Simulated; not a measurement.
The europium ion Eu+, 62 electrons, occupied as [Xe] 4f7 6s1 (the NIST ground configuration). Calculated with a radial shooting solver on a logarithmic mesh with Libxc functionals: scalar-relativistic Kohn-Sham, BLYP, spin-polarised, spherical densities, finite nucleus; open shells are filled with parallel spins first (spin-orbit coupling, left out, can overturn this in heavy ions); Fermi nuclear charge, rms radius 5.1115 fm.

X-ray form factor f0, the Fourier transform of the density (f0(0) = 62):

sin(theta)/lambda (1/angstrom),f0 (electrons)
0.05,61.005
0.1,58.491
0.15,55.263
0.2,51.812
0.25,48.375
0.3,45.108
0.4,39.384
0.5,34.729
0.6,30.863
0.8,24.793
1,20.570
1.25,17.226
1.5,14.981
2,11.306

Time and hardware: the run behind this took 0.29 s on one thread (processor not recorded).
